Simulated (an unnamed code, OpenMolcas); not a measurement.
CH8BNSi: a line through the functionals

The species is CH8BNSi (12 atoms), meant as a singlet with charge 0. SMILES: `BN(C)[SiH3]`. Geometry: relaxed at PBE0-D4/def2-TZVP.

The HOMO–LUMO gap y, in eV, basis 6-31G(d); a is the functional's share of exact exchange. Programs: unnamed code, OpenMolcas 26.06.

| functional | program | a | y (eV) |
| --- | --- | --- | --- |
| TPSS | OpenMolcas | 0 | 6.32 |
| BLYP | unnamed code | 0 | 6.04 |
| B3LYP | unnamed code | 0.2 | ? |
| r2SCAN0 | unnamed code | 0.25 | 8.68 |
| PBE0 | unnamed code | 0.25 | 8.31 |
| BHLYP | unnamed code | 0.5 | 10.62 |

**Question.** Fit y = c + s·a to the known rows and predict B3LYP.

**Answer.** 
1. Means of the 5 rows: a = 0.2000, y = 7.994.
2. Σ(Δa)² = 0.175, Σ(Δa·Δy) = 1.5635, so the slope is 1.5635/0.175 = 8.9343.
3. Intercept: 7.994 − (8.9343) × 0.2000 = 6.207. The largest residual of the fit is 0.24.
4. B3LYP: 6.207 + (8.9343) × 0.2 = 7.99 eV.

The run gave 7.87 eV, so the prediction is off by +0.12 eV, within the largest residual. Exact exchange lowers occupied levels and raises empty ones. The rows mix families of semi-local functionals, which the line can't see.

Wall-clock times with 12 atoms in the input: unnamed code (5 runs), 7.2 to 16 s each on one thread of Arm Neoverse V1. The hosts were shared, so the times are rough. The unnamed code was a development build.
